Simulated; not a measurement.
Input (CCSD(T)/def2-QZVPP):
A basis named .json is the Basis Set Exchange file of that set.

Input:
```yaml
crystal:
  periodic: [false, false, false]
  atoms:
    - {symbol: Se, position_ang: [-0.00000000, -0.00000000, -0.71565625]}
    - {symbol: Cl, position_ang: [0.00000000, 0.00000000, 1.43131250]}
basis:
  gaussian:
    orbitals: def2-QZVPP.json
magnetization: {spin_polarized: true, initial_magnetization: 1}
correlation: {method: ccsd_t, electrons: outside_noble_gas}
```

Output:

```
Functional definition: HF
integrals: 0.68 GiB planned
1012 factors; integrals over basis functions are off by at most 5.9e-4 eV
mean field: 0.81 GiB planned
mean field evaluation 1: about -77807.6265 eV, gradient 9.0e0 eV
mean field evaluation 2: about -77807.7316 eV, gradient 9.2e0 eV
mean field evaluation 4: about -77808.3637 eV, gradient 1.7e0 eV
mean field evaluation 8: about -77808.4186 eV, gradient 4.0e-1 eV
mean field evaluation 16: about -77808.4236 eV, gradient 8.4e-6 eV
mean field evaluation 32: about -77808.4236 eV, gradient 4.5e-4 eV
mean field evaluation 64: about -77808.4218 eV, gradient 2.5e-1 eV
mean field evaluation 96: about -77805.6833 eV, gradient 6.6e-3 eV
mean field evaluation 128: about -77803.8244 eV, gradient 6.8e-1 eV
mean field evaluation 160: about -77805.6822 eV, gradient 1.6e-3 eV
mean field evaluation 192: about -77805.6616 eV, gradient 1.1e0 eV
mean field evaluation 224: about -77805.5614 eV, gradient 2.6e0 eV
mean field evaluation 256: about -77803.8257 eV, gradient 1.3e-3 eV
mean field -77808.42361845 eV, -2859.4068275343 hartree, gradient 8.4e-6 eV, S^2 0.763518; 6 other end points of the search recorded, 0 dependent functions left out
determinant -77808.42361845 eV, -2859.4068275343 hartree, with singles and doubles -77818.72905157 eV, -2859.7855452160 hartree
determinant -77805.68326126 eV, -2859.3061212649 hartree, with singles and doubles -77815.85905621 eV, -2859.6800748322 hartree
determinant -77805.68219773 eV, -2859.3060821809 hartree, with singles and doubles -77815.81182856 eV, -2859.6783392481 hartree
19 core orbitals not correlated
reference -77808.42361845 eV, -2859.4068275343 hartree; 7, 6 occupied and 133, 134 virtual orbitals, 1012 factors
second order -9.40147467 eV of doubles, -0.00000000 eV of singles
coupled cluster: 1.40 GiB planned
cycle   1  -10.16295587 eV  change   -8.4e-1 eV  update   1.9e-2
cycle   2  -10.18830010 eV  change   -2.5e-2 eV  update   4.0e-3
cycle   3  -10.18699089 eV  change    1.3e-3 eV  update   1.6e-3
cycle   4  -10.18801233 eV  change   -1.0e-3 eV  update   8.5e-4
cycle   5  -10.18810639 eV  change   -9.4e-5 eV  update   4.9e-4
cycle   6  -10.18829984 eV  change   -1.9e-4 eV  update   1.9e-4
cycle   7  -10.18842294 eV  change   -1.2e-4 eV  update   7.7e-5
cycle   8  -10.18843345 eV  change   -1.1e-5 eV  update   1.9e-5
cycle   9  -10.18842499 eV  change    8.5e-6 eV  update   7.5e-6
perturbative correction -0.50433901 eV, -0.0185341166 hartree
Total energy: -77819.11638244 eV, -2859.7997793633 hartree
```
